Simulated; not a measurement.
Reactions of C2H5NSn, SMILES `[CH3][SnH2][C]#N`.

Computed with an electronic-structure code on PBE0-D4/def2-TZVP structures; ΔE is electronic, products minus reactants. CCSD(T)/CBS adds triple-zeta CCSD(T) − MP2 to the extrapolated MP2 energy (def2 sets, frozen cores). This one scheme is used for every species. Functionals use def2-TZVPP. Triplets are unrestricted, without spin–orbit coupling. def2 core potentials past Kr. For Se, Sn outer-core shells are correlated without core-valence functions, which leaves a few kJ/mol of doubt a bond. Scalar relativity is left out up to krypton. One conformer a species, not always the lowest.

```
                                                             reaction  ωB97X-V (kJ/mol)  HF/CBS(def2) (kJ/mol)
               `[CH3][SnH2][C]#N` + CH₃SH → `C[S][SnH2][CH3]` + `C#N`               -20                    -11
            `[CH3][SnH2][C]#N` + `N=CO` → `[CH3][SnH2][O]C=N` + `C#N`                18                     26
                    `[CH3][SnH2][C]#N` + H–F → `N#[C][SnH2][F]` + CH₄               -69                    -82
              `[CH3][SnH2][C]#N` + SiH₄ → `[CH3][SnH2][SiH3]` + `C#N`                13                     28
                    `[CH3][SnH2][C]#N` + NH₃ → `N#CN` + `[CH3][SnH3]`                72                     77
`[CH3][SnH2][C]#N` + `S[SiH2][SeH]` → `CS[SiH2][SeH]` + `N#[C][SnH3]`                39                     43
               `[CH3][SnH2][C]#N` → `[CH2]` (triplet) + `N#[C][SnH3]`               475                    316
```

(1) Give the CCSD(T)/CBS values in the same order. (An estimate is asked.)

Largest T1 diagnostic: 0.014, for `[CH3][SnH2][O]C=N`.

Results:

(1) The calculation gave: -26, 12, -56, 10, 91, 47, 473 kJ/mol.

Wall times of runs on species here (2 to 12 atoms): PBE0-D4/def2-TZVPP single point (18 runs), 0.15 to 6.5 s each; wB97X-V/def2-TZVPP single point (18 runs), 0.4 to 13 s each; PBE0-D4/def2-TZVP relaxation (18 runs), 0.76 to 89 s each; PBE0-D4/def2-TZVP vibrational analysis (16 runs), 1.2 s to 2.3 min each. They ran on 2 to 4 threads of various AMD EPYC, Arm Neoverse and Intel Xeon processors (where recorded). Some hosts were shared, so the times are rough. The program was a development build.
